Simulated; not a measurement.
Species: the terbium ion Tb3+. Configuration: [Kr] 4d10 4f8 5s1.75 5p6 5d0.25 (fractional occupations, a model configuration).

Calculated with a radial shooting solver on a logarithmic mesh with Libxc functionals: scalar-relativistic Kohn-Sham, HCTH/407, spin-polarised, spherical densities, finite nucleus; open shells are filled with parallel spins first (spin-orbit coupling, left out, can overturn this in heavy ions); Fermi nuclear charge, rms radius 5.06 fm.

Energy parts (Ry):
| part | energy |
|---|---|
| total | -23426.5220 |
| kinetic | 25206.6851 |
| electron-nucleus | -57095.6422 |
| Hartree | 8987.3650 |
| exchange-correlation | -524.9299 |

Orbitals (lengths in bohr, moments of r in powers of bohr):
orbital	occ.	eigenvalue (Ry)	<r>
1s up	1	-3812.430	0.02152
1s down	1	-3812.427	0.02152
2s up	1	-634.6924	0.09152
2s down	1	-634.6835	0.09151
2p up	3	-564.5849	0.08088
2p down	3	-564.5781	0.08087
3s up	1	-142.9056	0.2394
3s down	1	-142.7008	0.2392
3p up	3	-121.2646	0.2381
3p down	3	-121.0600	0.2378
3d up	5	-93.02431	0.2164
3d down	5	-92.86685	0.2161
4s up	1	-30.48907	0.5407
4s down	1	-30.04164	0.5407
4p up	3	-23.34497	0.5722
4p down	3	-22.90050	0.5723
4d up	5	-13.52587	0.6201
4d down	5	-13.08063	0.6208
5s up	1	-5.82450	1.283
5s down	0.75	-5.56344	1.306
5p up	3	-4.03868	1.476
5p down	3	-3.84448	1.514
4f up	7	-2.82462	0.8048
4f down	1	-2.41035	0.8384
5d up	0.25	-1.90040	2.077
5d down	0	-1.82390	2.149

The highest occupied level is 5d up at -25.856 eV. The spin density at the nucleus is 86.6 e/bohr^3 (1s 0.3, 2s -1.3, 3s -19.4, 4s 4.4, 5s 102.6). Summed over all electrons, <r^2> = 34.88 bohr^2, which gives a Langevin (diamagnetic) susceptibility term of -27.6 x 10^-6 cm^3/mol. Spin moment in Bohr magnetons: 6.5. The density falls to 0.001 e/bohr^3 at r = 3.27 bohr.

Run on one thread of a shared host, so times are rough (Arm Neoverse V2): 0.29 s of CPU time, 0.29 s wall, 19 iterations on 2213 mesh points.
